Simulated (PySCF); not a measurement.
All values below come from PBE-D3(BJ)/def2-TZVP // r2SCAN-D4/def2-TZVP run with PySCF.

```python
import json, numpy as np
from pyscf import gto, dft
from fastk import lowrank_exchange
atoms = """
N      1.798971     0.295258    -0.068253
B      0.637441    -0.115454    -0.203478
C     -0.821545    -0.564941    -0.382752
N     -1.799750     0.212113    -0.657367
H      2.730810     0.617930     0.041107
H     -1.066177    -1.626622    -0.271561
H     -1.479756     1.181714    -0.742732
"""
def scf(charge, spin, dm0=None):
    mol = gto.M(atom=atoms, basis='def2-tzvp', ecp={}, charge=charge, spin=spin, verbose=4, max_memory=5040)
    mf = dft.KS(mol, xc='pbe').density_fit(auxbasis="def2-universal-jkfit")
    mf.disp = 'd3bj'
    mf.grids.level = 3
    mf.conv_tol = 1e-8
    mf.max_cycle = 60
    mf.kernel(dm0)
    if not mf.converged:
        mf = mf.newton().run(mf.mo_coeff, mf.mo_occ).undo_soscf()
    return mf
mf = scf(0, 0)
lowrank_exchange(mf)  # same exchange matrices as the stock routine, built faster for response steps
e, occ = np.ravel(mf.mo_energy), np.ravel(mf.mo_occ)
ev = 27.211386245988
occupied, empty = np.sort(e[occ > 0]) * ev, np.sort(e[occ == 0]) * ev
print("highest occupied levels (eV):", np.round(occupied[-6:], 3))
print("lowest empty levels (eV):", np.round(empty[:6], 3))
res = dict(converged=bool(mf.converged), energy=mf.e_tot, dispersion=float(mf.get_dispersion()) if mf.do_disp() else 0.0, nlc=bool(mf.do_nlc()), nao=mf.mol.nao, cycles=mf.cycles,
           occupied=occupied[-8:].tolist(), empty=empty[:8].tolist(), dipole=mf.dip_moment().tolist(), s2=float(mf.spin_square()[0]),
           mulliken=mf.mulliken_pop(verbose=3)[1].tolist(), meta_lowdin=mf.mulliken_meta(verbose=3)[1].tolist())
mf.grids = dft.gen_grid.Grids(mf.mol).set(level=1).build()  # coarser grid for the response steps
for singlet, n in ((True, 6), (False, 3)):
    td = mf.TDA(); td.singlet = singlet; td.nstates = n; td.conv_tol = 1e-4; td.kernel(); td.analyze(verbose=3)
    res["singlets" if singlet else "triplets"] = dict(e=(td.e * ev).tolist(), converged=np.ravel(td.converged).tolist(), f=td.oscillator_strength().tolist() if singlet else None)
dm = mf.make_rdm1()
res["vertical"] = []
for charge, spin in [(1, 1)]:
    ion = scf(charge, spin, np.array([dm / 2, dm / 2]) if dm.ndim == 2 else dm.sum(0))
    res["vertical"].append(dict(charge=charge, spin=spin, energy=ion.e_tot, converged=bool(ion.converged), s2=float(ion.spin_square()[0]), homo=float(np.ravel(ion.mo_energy)[np.ravel(ion.mo_occ) > 0].max() * ev)))
json.dump(res, open("result.json", "w"))
```

Output (fastk is a local helper that only speeds up exchange builds; the second block of atomic charges is the meta-Löwdin one):

```
nuclear repulsion = 86.527244654077
number of shells = 56
number of NR pGTOs = 208
number of NR cGTOs = 142
basis = def2-tzvp
ecp = {}

******** <class 'pyscf.df.df_jk.DFRKS'> ********
method = DFRKS
initial guess = minao
damping factor = 0
level_shift factor = 0
DIIS = <class 'pyscf.scf.diis.CDIIS'>
diis_start_cycle = 1
diis_space = 8
diis_damp = 0
SCF conv_tol = 1e-08
SCF conv_tol_grad = None
SCF max_cycles = 60
direct_scf = False
XC library pyscf.dft.libxc version 7.1.2
    S. Lehtola, C. Steigemann, M. J. T. Oliveira, and M. A. L. Marques,  SoftwareX 7, 1–5 (2018)
XC functionals = pbe
    J. P. Perdew, K. Burke, and M. Ernzerhof,  Phys. Rev. Lett. 77, 3865 (1996)
    J. P. Perdew, K. Burke, and M. Ernzerhof,  Phys. Rev. Lett. 78, 1396 (1997)
    J. P. Perdew, K. Burke, and M. Ernzerhof,  Phys. Rev. Lett. 77, 3865 (1996)
    J. P. Perdew, K. Burke, and M. Ernzerhof,  Phys. Rev. Lett. 78, 1396 (1997)
radial grids:
    Treutler-Ahlrichs [JCP 102, 346 (1995); DOI:10.1063/1.469408] (M4) radial grids

becke partition: Becke, JCP 88, 2547 (1988); DOI:10.1063/1.454033
grids dens level: 3
symmetrized grids: False
small_rho_cutoff = 0
Initial guess from minao.
tot grids = 85392
Calc dispersion correction with DFTD3.
Parameters: xc=pbe, version=d3bj, atm=False
init E= -174.401379422788
  HOMO = -0.30605857081253  LUMO = -0.147196756429624  gap/eV = 4.32285
cycle= 1 E= -174.017701294881  delta_E= 0.384  |g|=  0.6  |ddm|= 2.19
  HOMO = -0.153993978029987  LUMO = -0.0402467697429501  gap/eV = 3.09522
cycle= 2 E= -173.657212391773  delta_E= 0.36  |g|= 1.34  |ddm|= 1.22
  HOMO = -0.20284136175888  LUMO = -0.0721297358302806  gap/eV = 3.55684
cycle= 3 E= -174.062818982791  delta_E= -0.406  |g|= 0.36  |ddm|= 0.838
  HOMO = -0.241067554874544  LUMO = -0.103800732420156  gap/eV = 3.73522
cycle= 4 E= -174.098580822877  delta_E= -0.0358  |g|= 0.0707  |ddm|= 0.302
  HOMO = -0.232175936274206  LUMO = -0.0993168796635011  gap/eV = 3.61528
cycle= 5 E= -174.098212339099  delta_E= 0.000368  |g|= 0.0764  |ddm|= 0.0786
  HOMO = -0.236255814721323  LUMO = -0.0992416194561372  gap/eV = 3.72835
cycle= 6 E= -174.099591989301  delta_E= -0.00138  |g|= 0.0127  |ddm|= 0.0495
  HOMO = -0.235911016282557  LUMO = -0.0994812143474224  gap/eV = 3.71244
cycle= 7 E= -174.099631189597  delta_E= -3.92e-05  |g|= 0.0033  |ddm|= 0.0077
  HOMO = -0.235545909070909  LUMO = -0.0992975338662259  gap/eV = 3.70751
cycle= 8 E= -174.099634263443  delta_E= -3.07e-06  |g|= 0.000576  |ddm|= 0.00297
  HOMO = -0.235542260463887  LUMO = -0.0992806072836299  gap/eV = 3.70787
cycle= 9 E= -174.09963434787  delta_E= -8.44e-08  |g|= 0.000115  |ddm|= 0.000456
  HOMO = -0.235554296092497  LUMO = -0.0992873719675202  gap/eV = 3.70801
cycle= 10 E= -174.0996343519  delta_E= -4.03e-09  |g|= 2e-05  |ddm|= 0.000127
  HOMO = -0.235551578468126  LUMO = -0.0992860130058943  gap/eV = 3.70797
Extra cycle  E= -174.099634351633  delta_E= 2.67e-10  |g|= 3.79e-05  |ddm|= 4.7e-05
converged SCF energy = -174.099634351633
highest occupied levels (eV): [-12.386 -10.746  -8.921  -7.423  -7.285  -6.41 ]
lowest empty levels (eV): [-2.702 -0.461  0.111  1.19   1.312  1.573]
Calc dispersion correction with DFTD3.
Parameters: xc=pbe, version=d3bj, atm=False
Dipole moment(X, Y, Z, Debye):  1.76970,  0.28250,  0.25497
 ** Mulliken atomic charges  **
charge of    0N =     -0.12692
charge of    1B =     -0.15878
charge of    2C =     -0.04513
charge of    3N =     -0.25267
charge of    4H =      0.25169
charge of    5H =      0.12428
charge of    6H =      0.20753
 ** Mulliken atomic charges  **
charge of    0N =     -0.33228
charge of    1B =      0.07902
charge of    2C =     -0.05499
charge of    3N =     -0.32087
charge of    4H =      0.27461
charge of    5H =      0.13303
charge of    6H =      0.22148
tot grids = 28016

******** <class 'pyscf.tdscf.rks.TDA'> for <class 'pyscf.df.df_jk.DFRKS'> ********
nstates = 6 singlet
deg_eia_thresh = 1.000e-03
wfnsym = None
conv_tol = 0.0001
eigh lindep = 1e-12
eigh level_shift = 0
eigh max_cycle = 100

Excitation energies (eV)
[4.16914553 4.78443537 5.37280086 6.13066006 6.62188663 6.89089646]

** Singlet excitation energies and oscillator strengths **
Excited State   1:      4.16915 eV    297.39 nm  f=0.0014
Excited State   2:      4.78444 eV    259.14 nm  f=0.0000
Excited State   3:      5.37280 eV    230.76 nm  f=0.0763
Excited State   4:      6.13066 eV    202.24 nm  f=0.0159
Excited State   5:      6.62189 eV    187.23 nm  f=0.0229
Excited State   6:      6.89090 eV    179.92 nm  f=0.0010

******** <class 'pyscf.tdscf.rks.TDA'> for <class 'pyscf.df.df_jk.DFRKS'> ********
nstates = 3 triplet
deg_eia_thresh = 1.000e-03
wfnsym = None
conv_tol = 0.0001
eigh lindep = 1e-12
eigh level_shift = 0
eigh max_cycle = 100

Excitation energies (eV)
[3.23387119 4.02634086 4.54815631]

** Triplet excitation energies and oscillator strengths **
Excited State   1:      3.23387 eV    383.39 nm  f=0.0000
Excited State   2:      4.02634 eV    307.93 nm  f=0.0000
Excited State   3:      4.54816 eV    272.60 nm  f=0.0000

nuclear repulsion = 86.527244654077
number of shells = 56
number of NR pGTOs = 208
number of NR cGTOs = 142
basis = def2-tzvp
ecp = {}

******** <class 'pyscf.df.df_jk.DFUKS'> ********
method = DFUKS
initial guess = minao
damping factor = 0
level_shift factor = 0
DIIS = <class 'pyscf.scf.diis.CDIIS'>
diis_start_cycle = 1
diis_space = 8
diis_damp = 0
SCF conv_tol = 1e-08
SCF conv_tol_grad = None
SCF max_cycles = 60
direct_scf = False
number electrons alpha = 14  beta = 13
XC library pyscf.dft.libxc version 7.1.2
    S. Lehtola, C. Steigemann, M. J. T. Oliveira, and M. A. L. Marques,  SoftwareX 7, 1–5 (2018)
XC functionals = pbe
    J. P. Perdew, K. Burke, and M. Ernzerhof,  Phys. Rev. Lett. 77, 3865 (1996)
    J. P. Perdew, K. Burke, and M. Ernzerhof,  Phys. Rev. Lett. 78, 1396 (1997)
    J. P. Perdew, K. Burke, and M. Ernzerhof,  Phys. Rev. Lett. 77, 3865 (1996)
    J. P. Perdew, K. Burke, and M. Ernzerhof,  Phys. Rev. Lett. 78, 1396 (1997)
radial grids:
    Treutler-Ahlrichs [JCP 102, 346 (1995); DOI:10.1063/1.469408] (M4) radial grids

becke partition: Becke, JCP 88, 2547 (1988); DOI:10.1063/1.454033
grids dens level: 3
symmetrized grids: False
small_rho_cutoff = 0
tot grids = 85392
Calc dispersion correction with DFTD3.
Parameters: xc=pbe, version=d3bj, atm=False
init E= -174.099634351633
  alpha nocc = 14  HOMO = -0.235560177549335  LUMO = -0.0992892661131286
  beta  nocc = 13  HOMO = -0.267720055273623  LUMO = -0.235560177549335

WARN: HOMO -0.235560177549335 >= LUMO -0.235560177549335

cycle= 1 E= -173.645110250109  delta_E= 0.455  |g|= 0.361  |ddm|= 0.599
  alpha nocc = 14  HOMO = -0.46418623740878  LUMO = -0.421594507357545
  beta  nocc = 13  HOMO = -0.496133482349833  LUMO = -0.460845289335206
  HOMO = -0.464186237409  LUMO = -0.460845289335  gap/eV = 0.09091
cycle= 2 E= -171.886791325452  delta_E= 1.76  |g|= 1.71  |ddm|= 1.16
  alpha nocc = 14  HOMO = -0.559186856457172  LUMO = -0.387503672117528

WARN: beta  nocc = 13  HOMO -0.549234505752618 >= LUMO -0.548970758978542

WARN: HOMO -0.549234505752618 >= LUMO -0.548970758978542

cycle= 3 E= -173.629705122587  delta_E= -1.74  |g|= 0.467  |ddm|= 1.02
  alpha nocc = 14  HOMO = -0.505233810476643  LUMO = -0.380227555818548
  beta  nocc = 13  HOMO = -0.500977305146342  LUMO = -0.494546738917324
  HOMO = -0.500977305146  LUMO = -0.494546738917  gap/eV = 0.17498
cycle= 4 E= -173.47536926534  delta_E= 0.154  |g|= 0.588  |ddm|= 0.695
  alpha nocc = 14  HOMO = -0.522112992249296  LUMO = -0.367572698622391
  beta  nocc = 13  HOMO = -0.513975552451934  LUMO = -0.502437372515042
  HOMO = -0.513975552452  LUMO = -0.502437372515  gap/eV = 0.31397
cycle= 5 E= -173.726179142311  delta_E= -0.251  |g|= 0.099  |ddm|= 0.553
  alpha nocc = 14  HOMO = -0.509957631146389  LUMO = -0.353699333273918
  beta  nocc = 13  HOMO = -0.503517810585979  LUMO = -0.494821944613822
  HOMO = -0.503517810586  LUMO = -0.494821944614  gap/eV = 0.23663
cycle= 6 E= -173.714824382621  delta_E= 0.0114  |g|= 0.159  |ddm|= 0.181
  alpha nocc = 14  HOMO = -0.513704430018233  LUMO = -0.353911029769069
  beta  nocc = 13  HOMO = -0.506379663647657  LUMO = -0.495944889446834
  HOMO = -0.506379663648  LUMO = -0.495944889447  gap/eV = 0.28394
cycle= 7 E= -173.730787923348  delta_E= -0.016  |g|= 0.0272  |ddm|= 0.189
  alpha nocc = 14  HOMO = -0.511277992984986  LUMO = -0.354712626429899
  beta  nocc = 13  HOMO = -0.505015864045835  LUMO = -0.49479576726216
  HOMO = -0.505015864046  LUMO = -0.494795767262  gap/eV = 0.27810
cycle= 8 E= -173.73046365966  delta_E= 0.000324  |g|= 0.0349  |ddm|= 0.0753
  alpha nocc = 14  HOMO = -0.51253211564668  LUMO = -0.354715716447773
  beta  nocc = 13  HOMO = -0.505902857681005  LUMO = -0.494902871929948
  HOMO = -0.505902857681  LUMO = -0.49490287193  gap/eV = 0.29932
cycle= 9 E= -173.731371875975  delta_E= -0.000908  |g|= 0.00376  |ddm|= 0.0454
  alpha nocc = 14  HOMO = -0.512689849926475  LUMO = -0.35483815630702
  beta  nocc = 13  HOMO = -0.505986437221016  LUMO = -0.494975801501828
  HOMO = -0.505986437221  LUMO = -0.494975801502  gap/eV = 0.29961
cycle= 10 E= -173.7313710846  delta_E= 7.91e-07  |g|= 0.00387  |ddm|= 0.00224
  alpha nocc = 14  HOMO = -0.512585022502216  LUMO = -0.354821232379543
  beta  nocc = 13  HOMO = -0.505906458754072  LUMO = -0.494905865856337
  HOMO = -0.505906458754  LUMO = -0.494905865856  gap/eV = 0.29934
cycle= 11 E= -173.731382061101  delta_E= -1.1e-05  |g|= 0.000263  |ddm|= 0.00433
  alpha nocc = 14  HOMO = -0.512535623198262  LUMO = -0.354801084727187
  beta  nocc = 13  HOMO = -0.505864167290528  LUMO = -0.494871575078659
  HOMO = -0.505864167291  LUMO = -0.494871575079  gap/eV = 0.29912
cycle= 12 E= -173.731381779547  delta_E= 2.82e-07  |g|= 0.000716  |ddm|= 0.00102
  alpha nocc = 14  HOMO = -0.512562315195551  LUMO = -0.354806512259138
  beta  nocc = 13  HOMO = -0.50588284209618  LUMO = -0.494881090351499
  HOMO = -0.505882842096  LUMO = -0.494881090351  gap/eV = 0.29937
cycle= 13 E= -173.73138208063  delta_E= -3.01e-07  |g|= 0.000295  |ddm|= 0.000449
  alpha nocc = 14  HOMO = -0.512570553183579  LUMO = -0.354802882116527
  beta  nocc = 13  HOMO = -0.505881707292507  LUMO = -0.494877391436313
  HOMO = -0.505881707293  LUMO = -0.494877391436  gap/eV = 0.29944
cycle= 14 E= -173.73138214636  delta_E= -6.57e-08  |g|= 2.52e-05  |ddm|= 0.000348
  alpha nocc = 14  HOMO = -0.512573108499812  LUMO = -0.354804034532959
  beta  nocc = 13  HOMO = -0.505881660967729  LUMO = -0.494877779126609
  HOMO = -0.505881660968  LUMO = -0.494877779127  gap/eV = 0.29943
cycle= 15 E= -173.731382146965  delta_E= -6.05e-10  |g|= 1.14e-05  |ddm|= 4.02e-05
  alpha nocc = 14  HOMO = -0.512575301870203  LUMO = -0.35480001597722
  beta  nocc = 13  HOMO = -0.505881909759045  LUMO = -0.494874655884596
  HOMO = -0.505881909759  LUMO = -0.494874655885  gap/eV = 0.29952
Extra cycle  E= -173.731382116315  delta_E= 3.07e-08  |g|= 0.000212  |ddm|= 0.000236
converged SCF energy = -173.731382116315  <S^2> = 0.75648271  2S+1 = 2.0064722
```

Cost: roughly 80 core-seconds.
